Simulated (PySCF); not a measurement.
Input of a run (PBE0-D3(BJ)/def2-SVP geometry optimisation, gas phase (PySCF 2.14.0)), started from GFN2-xTB:
```
{"job": {"xc": "PBE0", "basis": "def2-SVP", "d3": "d3bj", "grid": 2, "kind": "geom"}, "charge": 0, "multiplicity": 1}
C     -3.024300    -0.098409     0.452377
O     -1.866549    -0.200735    -0.365828
C     -0.699969    -0.341760     0.273934
O     -0.599684    -0.388516     1.471552
C      0.440603    -0.440728    -0.713664
C      1.803288    -0.458374    -0.026445
C      2.136045     0.871052     0.630226
Cl     2.251729     2.174569    -0.585620
H     -3.865264     0.020897    -0.225170
H     -2.942072     0.763262     1.117556
H     -3.142345    -1.000128     1.056294
H      0.294892    -1.353410    -1.294322
H      0.370273     0.401086    -1.404682
H      1.801806    -1.219977     0.756147
H      2.572650    -0.708125    -0.758495
H      1.360707     1.160883     1.337508
H      3.101191     0.830444     1.134303
```

Output (energies in Eh, forces in Eh/bohr):
```
step   0  E = -805.68479253  max force = 0.014044
step   1  E = -805.68566021  max force = 0.001988
step   2  E = -805.68567590  max force = 0.002942
step   3  E = -805.68570370  max force = 0.001870
step   4  E = -805.68573535  max force = 0.000591
step   5  E = -805.68574683  max force = 0.000446
optimisation converged
```

Problem. Summarise the run.

Solution. The energy falls by 0.60 kcal/mol over 6 energy and gradient evaluations, the largest force component goes from 0.0140 to 4.5e-04 Eh/bohr, and the atoms move by 0.073 Å rms after alignment. Among the bonds, C1–H9, C5–H12, C5–H13, C6–H14 and C6–H15 change most and about equally (+0.010 to +0.011 Å). Bonds longer at the end by more than 0.005 Å: 10 of 16; shorter: 2. The energy never rose by more than 1e-6 Eh on the way. The first step brought 91 % of the lowering.

Problem. What are the final bond lengths?

Solution. C1–O2 1.417 Å, O2–C3 1.336 Å, C3=O4 1.205 Å, C3–C5 1.505 Å, C5–C6 1.518 Å, C6–C7 1.515 Å, C7–Cl8 1.796 Å, C1–H9 1.096 Å, C1–H10 1.100 Å, C1–H11 1.101 Å, C5–H12 1.102 Å, C5–H13 1.103 Å, C6–H14 1.103 Å, C6–H15 1.101 Å, C7–H16 1.097 Å, C7–H17 1.098 Å. Numbering counts from 1 in the input's order; the species is methyl 4-chlorobutyrate, `COC(=O)CCCCl`.

The run used 161 basis functions and 43 SCF cycles in all.

PBE0-D3(BJ)/def2-SVP frequencies: not computed here. One conformer, not necessarily the lowest.

Shape of the structure used: `[CH3:1][O:2][C:3](=[O:4])[CH2:5][CH2:6][CH2:7][Cl:8]`: C1–O2–C3–O4 1°, O2–C3–C5–C6 -179°, C3–C5–C6–C7 -68°, C5–C6–C7–Cl8 -62°.

The PBE0-D3(BJ)/def2-SVP geometry optimisation behind this (17 atoms in its input) needed 57 s on one thread of Arm Neoverse V2, with a peak memory of 0.76 GiB. The host was shared with other jobs, which can slow a run.
